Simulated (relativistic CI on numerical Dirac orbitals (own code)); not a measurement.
Sg¹¹⁺: computed level list

Calculated at this level of theory: Dirac-Coulomb-Breit CI, separate exchange-only KLI orbitals for each configuration, model QED (radiative potential, 1s self-energy scaled to tabulated hydrogen-like ionisation energies), unscaled Slater integrals (own radial code, finite nucleus).

CI space (outside the closed core [Xe] 4f14 5d10): 5f9 6s2 6p6, 5f11 6s2 6p4, 5f10 6s2 6p5, 5f11 6s 6p5, 5f11 6p6, 5f10 6s 6p6, 5f10 6s2 6p4 7s, 5f8 6s2 6p6 7s, 5f10 6s 6p5 7s, 5f7 6s2 6p6 7s2, 5f9 6s 6p6 7s, 5f10 6p6 7s. Levels of other configurations are missing.

```tsv
No.	Configuration	Term	J	E (cm⁻¹)	%	Landé g
1	5f11(4I°) 6p4(3P)	6K°	19/2	0.0	63	1.218
2	5f11(4I°) 6p4(1D)	4K°	17/2	8977.0	45	1.213
3	5f11(4I°) 6p4(1D)	4I°	15/2	12821.8	51	1.195
4	5f11(2G°) 6p4(3P)	4H°	13/2	13979.5	45	1.192
5	5f11(4I°) 6p4(1D)	4G°	11/2	18889.3	29	1.155
6	5f11(2G°) 6p4(1D)	2F°	7/2	21892.9	27	1.131
7	5f11(2H°) 6p4(3P)	4I°	15/2	22336.7	44	1.209
8	5f11(4I°) 6p4(3P)	4H°	13/2	22390.5	42	1.203
9	5f11(4F°) 6p4(3P)	4F°	9/2	25108.6	28	1.169
10	5f11(4I°) 6p4(1D)	4G°	11/2	25698.3	38	1.215
11	5f11(2H°) 6p4(3P)	4H°	13/2	28005.0	33	1.183
12	5f11(2P°) 6p4(1D)	2D°	5/2	30008.2	24	1.267
13	5f11(2P°) 6p4(1D)	2P°	1/2	31838.3	38	1.391
14	5f11(4G°) 6p4(1D)	4F°	9/2	33166.2	30	1.175
15	5f11 6s2 6p4	4G°	11/2	35169.2	23	1.183
16	5f11(2P°) 6p4(3P)	4D°	7/2	35257.4	29	1.281
17	5f11(4I°) 6p4(1S)	4I°	15/2	35336.0	46	1.156
18	5f11(4I°) 6p4(3P)	6K°	17/2	35472.4	40	1.152
19	5f11(2H°) 6p4(1D)	2F°	7/2	37123.2	23	1.083
20	5f11(2G°) 6p4(1D)	2D°	5/2	37386.5	22	1.051
21	5f11(2D°) 6p4(3P)	4D°	3/2	37780.2	24	1.198
22	5f11(4I°) 6p4(3P)	6I°	15/2	39896.5	29	1.152
23	5f11(4I°) 6p4(1D)	4I°	13/2	41410.3	22	1.147
24	5f11(4I°) 6p4(3P)	2H°	11/2	43311.3	26	1.103
25	5f11(2D°) 6p4(3P)	4F°	9/2	43967.5	28	1.197
26	5f11(2D°) 6p4(1D)	2F°	7/2	44701.3	23	1.274
27	5f11(4I°) 6p4(3P)	4H°	9/2	45017.8	30	1.076
28	5f11(2D°) 6p4(1D)	2D°	5/2	46068.8	21	1.318
29	5f11(2D°) 6p4(3P)	4F°	9/2	46957.4	29	1.154
30	5f11 6s2 6p4	4G°	11/2	47360.8	24	1.180
31	5f11 6s2 6p4	2D°	3/2	49848.9	19	1.246
32	5f11(4F°) 6p4(1D)	4F°	9/2	50473.3	21	1.141
33	5f11(4F°) 6p4(1D)	4D°	7/2	51276.0	20	1.092
34	5f11(2H°) 6p4(3P)	2I°	13/2	52421.0	17	1.116
35	5f11(4I°) 6p4(1S)	4I°	13/2	52722.8	23	1.188
36	5f11(2D°) 6p4(3P)	2P°	1/2	53616.8	31	1.408
37	5f11(4F°) 6p4(3P)	4G°	11/2	53930.6	26	1.128
38	5f11(4S°) 6p4(3P)	2P°	3/2	54089.5	30	1.378
39	5f11(2H°) 6p4(3P)	4G°	5/2	54490.0	21	0.926
40	5f11(4F°) 6p4(3P)	2G°	9/2	54918.1	24	1.197
41	5f11(4F°) 6p4(3P)	6G°	11/2	55439.4	22	1.183
42	5f11(4G°) 6p4(1D)	4I°	15/2	55547.7	31	1.180
43	5f11(4S°) 6p4(3P)	6P°	7/2	56226.3	19	1.278
44	5f11(2D°) 6p4(3P)	2D°	5/2	56444.0	28	1.084
45	5f11 6s2 6p4	4G°	9/2	57328.6	18	1.100
```

Energies count from the lowest computed level; ° marks odd parity. Percentages are summed over parent terms; the parents shown are those of the largest component, closed shells are left out there.

The mean weight of the leading LS term, summed over parents, in these 45 levels is 29 %, and that of the leading jj configuration (from the same eigenvectors) 78 %, so jj coupling describes them better and the LS labels are nominal.

At this charge energies of transitions that change n are usually good to better than 1 %, and those within a shell (Δn = 0) to a few per cent. Terms inside the open d or f shell come out 10 to 20 % too wide with unscaled integrals. Levels and lines within the n = 5 or 6 shells can be off by up to 10 % or somewhat more, and those that change n by about 2 %, since core polarisation is missing. The computed lowest level isn't the tabulated ground level, which NIST ASD gives as 5f9 6H°15/2.

LS names give the leading component of a level, which can be under half, so a name can repeat, a term be missing and a line seem to break the LS rules.

The run behind this took 19 s (wall time) on one thread (processor not recorded).
